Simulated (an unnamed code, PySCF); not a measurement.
Gas-phase reaction (SMILES): CC(=O)O[Si](F)(F)F + [H][H] (H2) -> F[SiH](F)F [trifluorosilane] + CC(=O)O; hydrogen cleaves one Si-O bond, a model of a ligand-exchange step.

Structures are relaxed separately at B3LYP-D3(BJ)/def2-TZVP in the unnamed code, one conformer each, not searched for the lowest. Correlated levels leave the core frozen unless marked. Spin-orbit coupling is left out. Non-relativistic. CBS(X,Y): correlation extrapolated as X^-3; Hartree-Fock from the larger set. [CCSD(T)-MP2]/basis is that difference in the basis named. Thermal terms are rigid-rotor harmonic-oscillator values from B3LYP-D3(BJ) frequencies (PySCF) at 298.15 K and 1 atm. 1 Eh = 627.5095 kcal/mol.

```
species             E, RI-MP2/CBS(aug-cc-pV(T+d)Z,aug-cc-pV(Q+d)Z)+[CCSD(T)-MP2]/aug-cc-pV(T+d)Z (unnamed code) (Eh)  E, PBE0-D4/def2-TZVPD (unnamed code + dftd4) (Eh)  H - E (Eh)  G - E (Eh)
------------------  ------------------------------------------------------------------------------------------  -------------------------------------------  ----------  ----------
CC(=O)O[Si](F)(F)F                                                                                  -816.98806                                   -817.36221     0.07134     0.02644
[H][H] (H2)                                                                                           -1.17524                                     -1.16831     0.01336    -0.00144
F[SiH](F)F                                                                                          -589.26265                                   -589.57082     0.02314    -0.00844
CC(=O)O                                                                                             -228.87321                                   -228.93576     0.06706     0.03441
```

**Question.** Work out ΔE and ΔH, ΔG, ΔS and the equilibrium constant at 298.15 K at the first level, then ΔH at the second.

**Answer.** 
1. ΔE = [(-589.26265) + (-228.87321)] - [(-816.98806) + (-1.17524)] = 0.02744 Eh = 17.2 kcal/mol at RI-MP2/CBS(aug-cc-pV(T+d)Z,aug-cc-pV(Q+d)Z)+[CCSD(T)-MP2]/aug-cc-pV(T+d)Z.
2. The terms H - E add up to 0.00550 Eh, so ΔH = (0.02744 + (0.00550))×627.5095 = 20.7 kcal/mol.
3. The terms G - E add up to 0.00097 Eh, so ΔG = 17.8 kcal/mol, and ΔS = (0.00550 - (0.00097))×627509.5/298.15 = 9.5 cal/(mol K).
4. log10 K = -ΔG/(RT ln 10) = -13.0, with RT ln 10 = 1.3642 kcal/mol.
5. At PBE0-D4/def2-TZVPD the same steps give ΔE = 15.0 and ΔH = 18.5 kcal/mol, a shift of -2.2 from the first level.
6. These values are not checked against measurement here, since the tables used lack a sound gas-phase enthalpy of formation for at least one species.
